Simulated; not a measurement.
Spin states of [BO]+, started from a rough xTB geometry. Each multiplicity (1, 3) was relaxed separately, from its own frozen-core CCSD(T)/6-31G geometry; that of the singlet:

```xyz
2

B      0.0261    -0.0353    -0.6266
O     -0.0261     0.0353     0.6266
```

Charge 1. Energies are electronic, without zero-point terms. Only these multiplicities were tried. The multiplicity alone is fixed; the spatial state is the one that the search reached.

Q: Give the order of the spin states from frozen-core full CI/6-31G (restricted for the singlet, unrestricted otherwise).

A: Singlet < triplet. The singlet lies lowest; the triplet follows 9.7 kcal/mol above it.

| state | ΔE (kcal/mol) | <S²> of the reference | point group | bonding | Hessian |
|---|---|---|---|---|---|
| singlet | 0.0 | 0.00 | C∞v | same bonds | minimum |
| triplet | 9.7 | 2.00 | C∞v | same bonds | minimum |

- singlet: Bonds (Å): B1–O2 1.256.
- triplet: Distances (Å): B1–O2 1.373.

Full CI is exact only within this basis and frozen core, and gives the lowest state of the symmetry of its starting determinant.
